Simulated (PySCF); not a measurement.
Zr(C5H4COOH)Cl3, C₆H₅Cl₃O₂Zr (singlet state).
Bonds: Zr1–C2, Zr1–C6, Zr1–C7, Zr1–C8, Zr1–C9, Zr1–Cl15, Zr1–Cl16, Zr1–Cl17, C2–C3, C2–C6, C2–C9, C3–O4, C3–O5, C6–C7, C7–C8, C8–C9. Hydrogens: H10 on O5; H11 on C6; H12 on C7; H13 on C8; H14 on C9.

Definitions: NICS(0) = −σiso at the ring centroid; NICS(1) = −σiso and NICS(1)zz = −σzz at ±1 Å along the ring normal z. Level: GIAO KT2/pcSseg-1 (def2-TZVP on Zr) (PySCF, non-relativistic apart from core potentials, gas phase) on the PBE0-D3(BJ)/def2-SVP geometry, one conformer. Atoms past krypton carry core potentials. Spin–orbit coupling is left out although an atom past zinc is present.

Ring bond lengths (Å): C2–C6 1.422, C6–C7 1.408, C7–C8 1.423, C8–C9 1.411, C9–C2 1.421.

**Question.** What do the NICS probes read (ppm)?

**Answer.** 
```json
{"ring": "C2–C6–C7–C8–C9", "type": "5-membered carbocycle", "NICS(0)": "-17.2", "NICS(1), two faces": "-10.7 / -24.5", "NICS(1)zz, two faces": "-25.8 / -13.2", "rms pucker (Å)": "0.00", "centre to ring atoms, mean (Å)": "1.21"}
```

**Question.** What do they say, and how far can they be read as aromaticity?

**Answer.** 
- C2–C6–C7–C8–C9: mean NICS(1)zz -19.5 ppm, shielded. C2, C6, C7, C8, C9 have four or more neighbours, so the value isn't read as a sign of a π ring current. The two faces differ by 12.6 ppm, so no symmetry operation interchanges them.

**Question.** At the first NICS(1) probe listed for ring C2–C6–C7–C8–C9, 1 Å off the ring, how large is the induced field along the normal in 9.4 T applied along it?

**Answer.** NICSzz × B0 = -25.8 ppm × 9.4 T = -243 μT, against the applied field.

**Question.** How shielded are the nuclei of the rings and their hydrogens (means over atoms taken as equivalent)?

**Answer.** 
| atoms | environment | σ isotropic (ppm) | principal values of the symmetric part, first atom (ppm) |
| --- | --- | --- | --- |
| C2 | carbon bonded to 3 C and Zr | 69.4 | 27.0, 47.0, 134.2 |
| C6 (×2) | carbon bonded to 2 C, Zr and H | 68.7 | 7.6, 41.6, 157.5 |
| C7 (×2) | carbon bonded to 2 C, Zr and H | 70.5 | 8.0, 44.7, 155.1 |
| H11 (×2) | hydrogen on carbon | 24.11 | 22.0, 24.4, 26.1 |
| H12 (×2) | hydrogen on carbon | 24.74 | 22.7, 23.8, 27.2 |

**Question.** How do the values depend on the level or the medium?

**Answer.** 
```json
{"level": "KT2/pcSseg-1 (def2-TZVP on Zr), gas", "NICS(0), C2–C6–C7–C8–C9": "-17.2", "mean NICS(1)zz, C2–C6–C7–C8–C9": "-19.5"}
{"level": "PBE0/pcSseg-1 (def2-TZVP on Zr), gas", "NICS(0), C2–C6–C7–C8–C9": "-17.6", "mean NICS(1)zz, C2–C6–C7–C8–C9": "-22.4"}
```

The geometry is the same throughout.

Hardware: Arm Neoverse V1, one thread, no GPU (shared host). Cost: 2.1 min of wall time, 1.4 GiB resident at most. This is the whole shielding run at KT2/pcSseg-1 (def2-TZVP on Zr), SCF included.
